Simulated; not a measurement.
`[OH][SnH2][SiH2]Cl` + `[BH2][GeH]1[CH2][O]1` → `Cl[SiH2][GeH]1[CH2][O]1` + `[BH2][SnH2][OH]`  (redistribution)

Computed with an electronic-structure code on PBE0-D4/def2-TZVP structures; ΔE is electronic, products minus reactants. CCSD(T)/CBS is the MP2 limit (def2-TZVPP, def2-QZVPP) plus CCSD(T) − MP2 in def2-TZVPP, frozen cores. Functionals use def2-TZVPP. B3LYP here is the variant with VWN-RPA as its local correlation; programs differ in this. def2 core potentials past Kr. For Ge, Sn outer-core shells are correlated without core-valence functions, which leaves a few kJ/mol of doubt a bond. Scalar relativity is left out up to krypton. Each species was taken in one conformer, which may not be the lowest.

(1) Is it downhill or uphill in electronic energy at CCSD(T)/CBS, and by how much? (Best estimate.)

(2) What do these levels give: PBE-D4, B3LYP-D4, r2SCAN, MP2/def2-TZVPP, MP2/def2-QZVPP, MP2/CBS(def2)? (An estimate is asked.)

Largest T1 diagnostic among the species: 0.018.

## Answers

(1) Computed: Uphill: ΔE = +5.6 kcal/mol.

(2) Computed: PBE-D4 8.3, B3LYP-D4 6.5, r2SCAN 7.5, MP2/def2-TZVPP 4.6, MP2/def2-QZVPP 5.1, MP2/CBS(def2) 5.4 kcal/mol.

From PBE to PBE0 (25 % exact exchange), in def2-TZVPP and without D4, ΔE moves by −1.8 kcal/mol. In def2-TZVPP, CCSD(T) changes the Hartree–Fock value by +1.7 kcal/mol (the triples alone add +0.7 kcal/mol) and MP2 changes it by +1.6 kcal/mol.

Wall times of runs on species here (8 to 10 atoms): PBE-D4/def2-TZVPP single point (4 runs), 2 to 3.9 s each; B3LYP-D4/def2-TZVPP single point (4 runs), 2.9 to 7.5 s each; PBE0-D4/def2-TZVP relaxation (4 runs), 23 to 65 s each; CCSD(T)/def2-TZVPP single point (4 runs), 57 s to 3.8 min each. They ran on 2 to 4 threads of Arm Neoverse V1 or Arm Neoverse V2. The hosts were shared, and the program was a development build.
